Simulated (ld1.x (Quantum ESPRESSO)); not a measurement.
## Transferability test, PAW potential for gadolinium

- Element: Gd (Z = 64)
- Generator: ld1.x (Quantum ESPRESSO) 7.5
- Type: PAW
- Functional: revPBE
- Relativity: fully relativistic
- Frozen core: [Kr] 4d10
- Valence charge: 18
- Reference configuration: 4f7 5s2 5p6 5d1 6s2 6p0
- Partial waves: 5s (bound): rcut 2.35, rcutus 2.55 bohr; 6s (bound): rcut 2.35, rcutus 2.55 bohr; 5p (bound): rcut 2.05, rcutus 2.20 bohr; 6p (bound, empty): rcut 2.05, rcutus 2.20 bohr; 5d (bound): rcut 2.00, rcutus 2.70 bohr; 5d channel at 2.2 Ry: rcut 2.00, rcutus 2.70 bohr; 4f (bound): rcut 1.15, rcutus 1.40 bohr; 4f channel at 0.2 Ry: rcut 1.15, rcutus 1.40 bohr
- Local potential: all-electron potential smoothed inside 2.40 bohr (lloc = -1)
- Core correction: Bessel-smoothed model core, default radius (core density twice the valence density)
- Augmentation charge: BESSEL, radius 1.30 bohr

Open shells are filled in proportion to 2j + 1 (rel_dist='average').

Energies are relative to the spin-unpolarised reference configuration 4f7 5s2 5p6 5d1 6s2 6p0; without spin polarisation the order of configurations can differ from experiment. Not all tests gave a result: test run stopped at test 7 of 7 (negative rho).

```
  valence configuration  charge  ΔE all-electron (eV)  error AE − PS (meV)
4f7 5s2 5p6 5d1 6s1 6p0      +1                 6.571                 -2.2
4f7 5s2 5p6 5d1 6s0 6p0      +2                18.528                  -17
4f7 5s2 5p6 5d0 6s0 6p0      +3                38.269                 +1.1
4f7 5s2 5p6 5d0 6s2 6p1       0                 1.760                 -5.3
4f6 5s2 5p6 5d1 6s2 6p0      +1                16.117                  +66
4f7 5s2 5p6 5d1 6s0 6p2       0                 5.759                 -5.8
```

Levels in the configuration 4f7 5s2 5p6 5d1 6s0 6p2:

```tsv
level	all-electron (eV)	pseudo (eV)
4f j=5/2	-11.562	-11.661
4f j=7/2	-10.806	-10.904
5s j=1/2	-52.163	-52.184
5p j=1/2	-32.806	-32.836
5p j=3/2	-28.444	-28.466
5d j=3/2	-4.574	-4.575
5d j=5/2	-4.264	-4.266
6p j=1/2	-2.583	-2.585
6p j=3/2	-2.306	-2.309
```

The ghost test of this file was not conclusive.

Cost: the run behind this took 4.9 s of wall time on one thread (processor not recorded).
